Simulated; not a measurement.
Reactions of `[SiH3][O][Sc]([Cl])[Cl]`.

Program: an electronic-structure code. Geometries: PBE0-D4/def2-TZVP. ΔE: electronic, gas phase. CBS: MP2 limit from def2 TZ/QZ plus the TZ coupled-cluster correction, frozen cores. This one scheme is used for every species. Elements past krypton have def2 core potentials. For In, Mo, Sb, Sc outer-core shells are correlated without core-valence functions, which leaves a few kJ/mol of doubt a bond. Scalar relativity is left out up to krypton. Each species was taken in one conformer, which may not be the lowest.

(1) Order these by ΔE at CCSD(T)/CBS, lowest first. (An estimate is asked.)
A. `[SiH3][O][Sc]([Cl])[Cl]` + `NC1=CC1` → `[NH2][Sc]([Cl])[Cl]` + `[SiH3]OC1=CC1`
B. `[SiH3][O][Sc]([Cl])[Cl]` + `[Cl][SbH2]` → `[Cl][Sc]([Cl])[Cl]` + `[SiH3][O][SbH2]`
C. `[SiH3][O][Sc]([Cl])[Cl]` + `COB(C)O` → `COB(C)O[SiH3]` + `[OH][Sc]([Cl])[Cl]`
D. `[SiH3][O][Sc]([Cl])[Cl]` + `N=CCl` → `N=C([SiH3])Cl` + `[OH][Sc]([Cl])[Cl]`
E. `[SiH3][O][Sc]([Cl])[Cl]` + `C[Si]S` → `[CH3][Sc]([Cl])[Cl]` + `[SiH3]O[Si]S`
F. `[SiH3][O][Sc]([Cl])[Cl]` + `[SiH3][O][In]([SH])[O][SiH3]` → `[SiH3][O][Sc]([Cl])[O][SiH3]` + `[SiH3][O][In]([SH])[Cl]`
G. `[SiH3][O][Sc]([Cl])[Cl]` + `[NH]=[Mo](=[NH])([F])[Cl]` → `[F][Sc]([Cl])[O][SiH3]` + `[NH]=[Mo](=[NH])([Cl])[Cl]`

Largest T1 diagnostic: 0.021, for `[NH]=[Mo](=[NH])([F])[Cl]`.

Results:

(1) F (-54.4 kJ/mol), G (-26.2 kJ/mol), C (+22.0 kJ/mol), B (+48.5 kJ/mol), E (+84.7 kJ/mol), D (+103.1 kJ/mol), A (+125.3 kJ/mol).

Wall-clock times of runs on species here (4 to 15 atoms): PBE0-D4/def2-TZVP relaxation (21 runs), 5.5 s to 2 min each on 2 to 4 threads, plus one NVIDIA H100 GPU for 5 of the runs; PBE0-D4/def2-TZVP vibrational analysis (17 runs), 16 s to 4.3 min each on 2 to 4 threads, plus one NVIDIA H100 GPU for 2 of the runs. They ran on various AMD EPYC, Arm Neoverse and Intel Xeon processors (where recorded). Some hosts and some GPUs were shared with other jobs. The program was a development build.
